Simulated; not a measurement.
Start from `BB(C)F` and change one atom or group to get `CB(F)[SiH3]`.

PBE0-D4/def2-TZVP geometries, multiplicity 1.

```tsv
property	`BB(C)F`
size of the dipole moment (PBE/def2-TZVPP) / D	1.11
HOMO–LUMO gap (PBE/def2-TZVPP) / eV	3.59
HOMO energy (PBE0/def2-TZVPP) / eV	-8.02
HOMO energy (ωB97M-V/def2-TZVPP) / eV	-10.31
HOMO energy (PBE/def2-TZVPP) / eV	-6.60
LUMO energy (B3LYP/def2-TZVPP) / eV	-2.19
```

(1) Give the same properties after the change, and the shifts. (Best estimate.)

Answers

(1) The calculation gave: 
```tsv
property	`CB(F)[SiH3]`	shift
size of the dipole moment (PBE/def2-TZVPP) / D	1.31	0.20
HOMO–LUMO gap (PBE/def2-TZVPP) / eV	4.46	0.87
HOMO energy (PBE0/def2-TZVPP) / eV	-7.95	0.07
HOMO energy (ωB97M-V/def2-TZVPP) / eV	-10.12	0.19
HOMO energy (PBE/def2-TZVPP) / eV	-6.65	-0.05
LUMO energy (B3LYP/def2-TZVPP) / eV	-1.42	0.77
```

With PBE0 the HOMO rises by 0.07 eV and the LUMO rises by 0.74 eV, so the gap widens by about 0.67 eV. PBE moves the HOMO by -0.05 eV and ωB97M-V by 0.19 eV. Dipoles are sizes alone; their direction can turn.

B3LYP here is the variant with VWN-RPA as its local correlation; programs differ in this.

Positive LUMOs are unbound, so they and the gaps depend on the basis.

Wall-clock times of runs on species here (9 to 10 atoms): PBE0-D4/def2-TZVPP single point (2 runs), 2 to 3.4 s each; PBE0-D4/def2-TZVP vibrational analysis (2 runs), 75 s to 2.4 min each. They ran on 2 threads of AMD EPYC 7B13 (where recorded). Some hosts were shared, so the times are rough. The program was a development build.
